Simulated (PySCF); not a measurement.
## TDDFT excited states: C4H12SSi

C4H12SSi.
SMILES: `CCC[SiH2]SC`

Method used: PySCF, TDDFT PBE0/def2-SVPD, vertical, gas phase, core orbitals frozen in the response. One conformer (not necessarily the lowest) at the PBE0-D3(BJ)/def2-SVP geometry, without solvent, vibrations or thermal averaging. Torsions of this conformer, `[CH3:1][CH2:2][CH2:3][SiH2:4][S:5][CH3:6]`: C1–C2–C3–Si4 180°, C2–C3–Si4–S5 180°, C3–Si4–S5–C6 179°.

```csv
state,E (eV),λ (nm),f,"main configurations (H = HOMO, L = LUMO)"
S1,5.43,228.5,0.0025,H→L (94%)
S2,6.07,204.2,0.017,"H→L+1 (76%), H→L+2 (18%)"
S3,6.43,192.9,0.0032,"H→L+2 (77%), H→L+1 (17%)"
S4,6.80,182.3,0.0051,"H→L+3 (72%), H→L+6 (13%)"
S5,7.04,176.2,0.0052,H→L+4 (88%)
S6,7.18,172.7,0.037,"H→L+5 (80%), H-1→L (11%)"
S7,7.29,170.1,0.036,"H-1→L (52%), H→L+8 (18%), H→L+5 (17%)"
S8,7.43,166.9,0.0093,"H→L+6 (76%), H→L+3 (11%)"
S9,7.59,163.3,0.034,"H-2→L (74%), H-1→L (19%)"
S10,7.67,161.6,0.0002,H→L+7 (85%)
```

Triplets (Tamm–Dancoff): T1 5.07 eV, H→L (85%); T2 5.70 eV, H→L+2 (56%), H→L+1 (30%); T3 6.09 eV, H→L+1 (60%), H→L+2 (22%); T4 6.52 eV, H-1→L (67%), H-2→L (11%).

The lowest singlet lies at 5.43 eV (228 nm, ultraviolet) and is very weak; its leading configuration is HOMO→LUMO (94%). The largest oscillator strength of a single state is 0.037. Löwdin shares by element: HOMO sulfur 70%, carbon 10% or more, silicon 10%; LUMO sulfur 34%, silicon 19%, carbon 10% or more, hydrogen 7% or more (atoms not listed hold the other 30%). Orbital energies (eV): HOMO-3 -9.31, HOMO-2 -8.62, HOMO-1 -8.42, HOMO -6.75, LUMO 0.10, LUMO+1 0.58, LUMO+2 0.77. The listed states span 2.25 eV, and the widest gap between neighbours is 0.65 eV (S1 to S2). The oscillator strengths of these states sum to 0.149; summed over the whole spectrum of an exact calculation they would give the number of electrons, 66 (Thomas–Reiche–Kuhn). All these states lie below the vertical ionisation energy of 8.79 eV (ΔSCF). Singlets were solved by full linear response, triplets in the Tamm–Dancoff approximation.

The TDDFT PBE0/def2-SVPD run behind this (18 atoms in its input) took 1.7 min (wall time) on one thread (processor not recorded).
